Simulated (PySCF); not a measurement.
Family: lone-pair M6O8 cages. All species are isolated molecules in the gas phase. Each species was relaxed from one start; no search for lower structures was made at this level. In the def2 sets, heavy atoms carry core potentials. Strings in code marks are SMILES.

The LUMO from two functionals at the same geometries (PBE0-D3(BJ)/def2-SVP), both in PySCF: PBE-D3(BJ)/def2-SVP and CAM-B3LYP-D3(BJ)/def2-SVP. 

| species | PBE-D3(BJ)/def2-SVP (eV) |
|---|---|
| Sn6O4(OH)4 | -1.16 |
| Sn6O4(OCH3)4 | -1.15 |
| Pb6O4(OH)4 | -0.89 |
| [Bi6O8]2+ | -9.55 |

### Question
What does CAM-B3LYP-D3(BJ)/def2-SVP give for each?

### Answer

- Sn6O4(OH)4: 0.55
- Sn6O4(OCH3)4: 0.59
- Pb6O4(OH)4: 0.76
- [Bi6O8]2+: -7.82
Over these rows, drawn at random from the members with no instability flagged (it was tested for open shells, ions and some series alone), PBE minus CAM-B3LYP-D3(BJ): mean -1.71 eV, from -1.74 eV to -1.64 eV.
